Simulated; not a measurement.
Species: the molybdenum ion Mo4+. Configuration: [Kr] 4d2. Calculated with a radial shooting solver on a logarithmic mesh with Libxc functionals: scalar-relativistic Kohn-Sham, r2SCAN, spin-polarised, spherical densities, finite nucleus; open shells are filled with parallel spins first (spin-orbit coupling, left out, can overturn this in heavy ions); meta-GGA in the generalised Kohn-Sham scheme; Fermi nuclear charge, rms radius 4.4091 fm.

Unscreened Slater integrals over Kohn-Sham orbitals (hartree). They are taken over the spin-up orbitals.

F0(4d,4d): 0.59831
F2(4d,4d): 0.30728
F4(4d,4d): 0.20338
F0(4d,4p): 0.66102
F2(4d,4p): 0.33242
G1(4d,4p): 0.41653
G3(4d,4p): 0.25646
F0(4d,4s): 0.68220
G2(4d,4s): 0.30442
F0(4d,3d): 0.79922
F2(4d,3d): 0.15176
F4(4d,3d): 0.066208
G0(4d,3d): 0.049945
G2(4d,3d): 0.056096
G4(4d,3d): 0.042188
F0(4p,4p): 0.75113
F2(4p,4p): 0.39815
F0(4p,4s): 0.78384
G1(4p,4s): 0.53465
F0(4p,3d): 0.96914
F2(4p,3d): 0.22515
G1(4p,3d): 0.072189
G3(4p,3d): 0.069667
F0(4s,4s): 0.82208
F0(4s,3d): 1.0450
G2(4s,3d): 0.085457
F0(3d,3d): 2.1956
F2(3d,3d): 1.0821
F4(3d,3d): 0.68765

Derived for the open shells (J is the average intra-shell exchange parameter used in DFT+U). 4d: Racah B = F2/49 - 5 F4/441 = 0.003965 hartree, C = 35 F4/441 = 0.01614 hartree, C/B = 4.07, F4/F2 = 0.662, J = (F2 + F4)/14 = 0.03648 hartree.

Time and hardware: the run behind this took 0.14 s of wall time on one thread (processor not recorded).
